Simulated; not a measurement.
Reactions of CH$_{5}$ClSeSn (`C[Se][SnH2][Cl]`).

Computed with an electronic-structure code on PBE0-D4/def2-TZVP structures; ΔE is electronic, products minus reactants. CBS: MP2 limit from def2 TZ/QZ plus the TZ coupled-cluster correction, frozen cores. This one scheme is used for every species, atoms too. No spin–orbit coupling; open shells (•) take unrestricted orbitals. Spin–orbit coupling would lower the free atoms: a little for C, Cl; clearly for Se; strongly for Sn. def2 core potentials past Kr. Bonds to As, Se, Sn are less sure, by a few kJ/mol each and by 10 to 20 or more in all where they break to atoms, as the def2 sets lack core-valence functions. Scalar relativity is left out up to krypton. Each species was taken in one conformer, which may not be the lowest.

Task: Order these by ΔE at CCSD(T)/CBS, lowest first. (Estimate.)
A. `C[Se][SnH2][Cl]` → C• + Cl• + 5 H• + Se• + Sn•
B. `C[Se][SnH2][Cl]` + `C=C` → `C=[CH][SnH2][Cl]` + `C[SeH]`
C. `C[Se][SnH2][Cl]` + `[AsH3]` → `C[Se][AsH2]` + `[Cl][SnH3]`
D. `C[Se][SnH2][Cl]` + `[SiH3][SeH]` → `C[Se][Se][SiH3]` + `[Cl][SnH3]`
E. `C[Se][SnH2][Cl]` + CH₃SH → `C[S][SnH2][Cl]` + `C[SeH]`
F. `C[Se][SnH2][Cl]` → `[CH2]` (triplet) + `[Cl][SnH2][SeH]`

Result: E (+4.8 kcal/mol), C (+13.0 kcal/mol), D (+16.4 kcal/mol), B (+23.1 kcal/mol), F (+103.1 kcal/mol), A (+645.0 kcal/mol).

Largest T1 diagnostic: 0.012, for `C=[CH][SnH2][Cl]`.

Wall times of runs on species here (3 to 10 atoms): PBE0-D4/def2-TZVP relaxation (13 runs), 1.4 to 72 s each; PBE0-D4/def2-TZVP vibrational analysis (13 runs), 1.9 s to 5.9 min each. They ran on 2 to 4 threads of various AMD EPYC, Arm Neoverse and Intel Xeon processors (where recorded). Some hosts were shared with other jobs. The program was a development build.
